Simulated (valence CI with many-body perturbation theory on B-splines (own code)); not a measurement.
## Sensitivity of CI+MBPT for Ts104+

Calculated by valence CI with perturbative core correlation (CI+MBPT): three valence electrons over a frozen Dirac-Fock core [Ne], a basis of 6 s, 6 p, 5 d, 3 f, 1 g functions for each j, with the one-electron correlation potential Σ1, the two-electron term Σ2, the three-electron term Σ3, Breit, model QED; selected CI, second order for the rest, scaled by the run's own slope (own B-spline code, finite nucleus).

The last digits are not significant, and no measured levels were compared; by estimate large intervals hold to a few tenths of a per cent, small ones and those within an open d or f shell to about a per cent. The start configuration was taken from a lighter ion of the sequence.

The reference run has the lowest level (3s^2 3p1/2) J=1/2 and an ionisation energy of 22239.2 eV. Its largest variational space holds 2890 state functions.

Levels are named by their leading jj configuration (3d3/2^4 stands for four electrons in 3d with j = 3/2), which in mixed levels can hold well under half, so a name can repeat and another be missing. Letters in brackets count levels of one name in rising energy.

Changed runs:
A. screening of Σ1 on → off
B. scale of Σ2 1 → 0.8
C. orbitals per symmetry with explicit Σ2 and valence Breit (the others get mean screening factors) 5 → 4
D. start configuration 3s2 3p1 → 3s2 4p1 (bad on purpose)

Excitation energies of the reference run in × 10³ cm⁻¹, and shifts in cm⁻¹:

| Level | Reference | A | B | C |
| --- | --- | --- | --- | --- |
| (3s 3p1/2^2) J=1/2 | 2634.3 | -36 | +367 | +82 |
| (3s^2 3p3/2) J=3/2 | 31614 | +68 | -691 | -126 |
| (3s 3p1/2 3p3/2) J=3/2 [a] | 33740 | +33 | -1051 | -74 |
| (3s 3p1/2 3p3/2) J=5/2 | 34010 | +32 | -605 | -384 |
| (3s 3p1/2 3p3/2) J=3/2 [b] | 34259 | +42 | -398 | -233 |
| (3s 3p1/2 3p3/2) J=1/2 | 34450 | +32 | +279 | -229 |
| (3s^2 3d3/2) J=3/2 | 35070 | +66 | +890 | -149 |
| (3s 3p1/2 3d3/2) J=3/2 [a] | 36718 | +35 | -689 | -63 |
| (3p1/2^2 3p3/2) J=3/2 | 36969 | +12 | +216 | -86 |
| (3s 3p1/2 3d3/2) J=5/2 | 37041 | +41 | -268 | -355 |
| (3s 3p1/2 3d3/2) J=1/2 | 37511 | +41 | +787 | -296 |
| (3s 3p1/2 3d3/2) J=3/2 [b] | 37696 | +32 | +1145 | -184 |
| Ionisation energy (eV) | 22239.2 | +0.014 | -0.087 | -0.016 |

Run D: It gave no result: the start configuration must fill the lowest shells above the core. The program said: "4p is not the lowest shell of its kind above the core".

Cost: 4 of the runs behind this needed 9.7 to 11 s of wall time each, on one thread of AMD EPYC 7R43 (Zen 3). The hosts were shared with other jobs, which can slow a run.
